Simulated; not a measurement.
A set of 12 reactions (β-hydride elimination), with CCSD(T)/CBS values in kJ/mol:

| reaction | ΔE |
| --- | --- |
| `C[NH][SnH]([F])[O]C` → `C[O][SnH2][F]` + `C=N` | 131.0 |
| `C[CH2][Ga]([Cl])[O]C(C)C` → `CC(C)[O][GaH][Cl]` + `C=C` | 141.1 |
| `COB(N)N` → `NBN` + `C=O` | 206.5 |
| `CC[SiH2][TeH]` → `[SiH3][TeH]` + `C=C` | 145.4 |
| `CN(C)[SiH2]S` → `[SiH3]S` + `C=NC` | 173.2 |
| `CO[Si](N)(F)F` → `N[SiH](F)F` + `C=O` | 225.4 |
| `CC[O][Sb]([SiH3])[Cl]` → `[SiH3][SbH][Cl]` + `CC=O` | 109.7 |
| `CO[SiH](O)[GeH2][OH]` → `O[SiH2][GeH2][OH]` + `C=O` | 227.9 |
| `C[O][GeH]` → `[GeH2]` + `C=O` | 202.2 |
| `CC(C)OBS` → `BS` + `CC(C)=O` | 198.0 |
| `C[O][Mg][F]` → `[F][MgH]` + `C=O` | 221.9 |
| `C[O][AlH][CH2]Cl` → `[AlH2][CH2]Cl` + `C=O` | 257.5 |

Gas-phase electronic energies from the program, PBE0-D4/def2-TZVP geometries. CBS: MP2 limit from def2 TZ/QZ plus the TZ coupled-cluster correction, frozen cores. This one scheme is used for every species. Functionals use def2-TZVPP. def2 core potentials past Kr. For Ga, Ge, Mg, Sb, Sn, Te outer-core shells are correlated without core-valence functions, which leaves a few kJ/mol of doubt a bond. Scalar relativity is left out up to krypton. One conformer a species, not always the lowest. Close contacts that the SMILES don't draw, and that count in the energies: Cl···Al 2.55 Å in `C[O][AlH][CH2]Cl`.

(1) Give the mean, mean absolute and largest difference (level minus CCSD(T)/CBS, kJ/mol) for: PBE-D4, PBE0-D4, B2PLYP, r2SCAN, PBE0, HF/def2-TZVPP, MP2/def2-TZVPP, SCS-MP2/def2-TZVPP, CCSD/def2-TZVPP, CCSD(T)/def2-TZVPP, HF/def2-QZVPP, HF/CBS(def2), MP2/CBS(def2), CCSD/CBS(def2). (Best estimate.)

The largest T1 diagnostic in the set is 0.016, for `C[O][GeH]` (customary mark 0.02).

CCSD(T)/CBS is a level of theory with its own doubt, and the functionals carry their triple-zeta basis error, so these figures describe this set and don't rank the functionals.

## Answers

(1) Computed: 
```csv
level,mean,mean absolute,largest
PBE-D4,-4.5,7.3,-14.8
PBE0-D4,6.4,7.3,17.5
B2PLYP,-12.9,12.9,-18.9
r2SCAN,1.3,4.5,9.8
PBE0,-1.9,4.2,-16.4
HF/def2-TZVPP,-32.1,32.1,-51.9
MP2/def2-TZVPP,5.2,5.3,11.1
SCS-MP2/def2-TZVPP,-8.1,8.1,-11.9
CCSD/def2-TZVPP,-7.9,7.9,-17.4
CCSD(T)/def2-TZVPP,-6.9,6.9,-12.6
HF/def2-QZVPP,-31.8,31.8,-49.5
HF/CBS(def2),-31.7,31.7,-49.1
MP2/CBS(def2),12.1,12.1,15.7
CCSD/CBS(def2),-1.0,2.0,-4.8
```

Wall times of runs on species here (3 to 20 atoms): PBE-D4/def2-TZVPP single point (30 runs), 0.4 to 19 s each on 2 to 4 threads, plus one NVIDIA H100 GPU for 6 of the runs; CCSD(T)/def2-QZVPP single point (7 runs), 6 to 21 s each on 2 threads, plus one NVIDIA H100 GPU for 2 of the runs; PBE0-D4/def2-TZVP relaxation (30 runs), 2.3 to 79 s each on 2 to 4 threads, plus one NVIDIA H100 GPU for 6 of the runs; PBE0-D4/def2-TZVP vibrational analysis (22 runs), 3 s to 2.9 min each on 2 to 4 threads, plus one NVIDIA H100 GPU for one of the runs. They ran on various AMD EPYC, Arm Neoverse and Intel Xeon processors (where recorded). Some hosts and some GPUs were shared with other jobs. The program was a development build.
